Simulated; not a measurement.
Born–Oppenheimer molecular dynamics of BH6O2P (10 atoms, charge 0, multiplicity 1). It starts at the highest image of a converged band. Of that band: Neighbouring images differ by up to 2.0 eV, so the band resolves the path poorly. A vibrational analysis at the climbing image gives one clearly imaginary mode, 1534i cm⁻¹: a first-order saddle point.

Computed with RKS PBE0/def2-SVP.

```yaml
ensemble: NVE (velocity Verlet)
time_step: 0.5 fs
steps_asked: 200
starting_velocities_drawn_for: 300 K
seed: 4214
```

First frame:

```xyz
10
Properties=species:S:1:pos:R:3
B 0.268 0.508 0.290
H -1.018 0.725 -0.470
O 1.269 1.257 -0.293
O 0.110 0.599 1.649
H -1.131 -0.114 -1.240
P -0.305 -1.286 -0.540
H 1.364 1.145 -1.242
H 0.654 1.312 2.004
H 0.187 -2.659 -0.498
H -1.398 -1.485 0.340
```

(1) What does the run give?

(2) What happens to the structure?

(3) How do temperature and energy run in time?

Results:

(1) All steps were run.

```json
{
 "steps done": "200",
 "time covered": "100 fs",
 "mean temperature over the second half": "1862 K",
 "spread of the potential energy over the second half": "20.5 meV per atom",
 "mean potential energy of the second half above the start": "-161.5 meV per atom"
}
```

The conserved energy stayed within 0.27 meV per atom of its start (net change -0.019 meV per atom), so the integration is sound. The system heated up, since it started high on the potential surface and ran downhill. A run of 0.1 ps of so small a system gives no equilibrium averages. The orbitals stay closed-shell, which can raise the energy where a bond breaks towards radicals; this wasn't checked here.

(2) The step under study would form B1–P6, H2–H5 and break B1–H2, H5–P6. These pairs go: B1–P6 2.06 → 4.53 Å, H2–H5 1.14 → 6.58 Å, B1–H2 1.51 → 1.14 Å, H5–P6 1.60 → 1.49 Å. In the last frame they stand as before the step (other bonds may differ from the relaxed reactants and products). It ends as BH3O2 + H3P. Pairs count as bonded within 1.25 times the sum of covalent radii (0.12 Å more for H–H). This is one draw of velocities; another would differ in detail.

(3) 
```csv
time (fs),T (K),potential energy less start (eV),conserved less start (meV/atom)
0.0,300,0.000,0.00
3.0,213,0.091,0.09
6.0,111,0.197,0.19
9.0,157,0.149,0.07
12.0,357,-0.058,0.09
15.0,868,-0.585,0.16
18.0,1450,-1.190,-0.14
21.0,1307,-1.042,-0.09
24.0,840,-0.557,0.12
27.0,748,-0.461,0.22
30.0,1370,-1.107,-0.05
33.0,1843,-1.597,-0.13
36.0,1732,-1.481,0.04
39.0,1357,-1.093,0.03
42.0,1141,-0.869,0.10
45.0,1479,-1.218,0.16
48.0,2036,-1.796,-0.12
51.0,1988,-1.747,-0.10
54.0,1620,-1.364,0.14
57.0,1507,-1.248,-0.03
60.0,1394,-1.129,0.19
63.0,1996,-1.756,-0.20
66.0,2000,-1.757,0.10
69.0,2027,-1.786,-0.10
72.0,1812,-1.564,-0.07
75.0,1620,-1.362,0.23
78.0,1982,-1.741,-0.15
81.0,1954,-1.710,0.00
84.0,2055,-1.815,0.00
87.0,2002,-1.761,-0.06
90.0,1783,-1.533,0.07
93.0,1897,-1.652,0.03
96.0,2040,-1.800,-0.04
99.0,2022,-1.781,-0.01
```

The run took 9.8 min on 2 threads of Arm Neoverse N1, with other jobs on the host, peak memory 0.17 GiB.
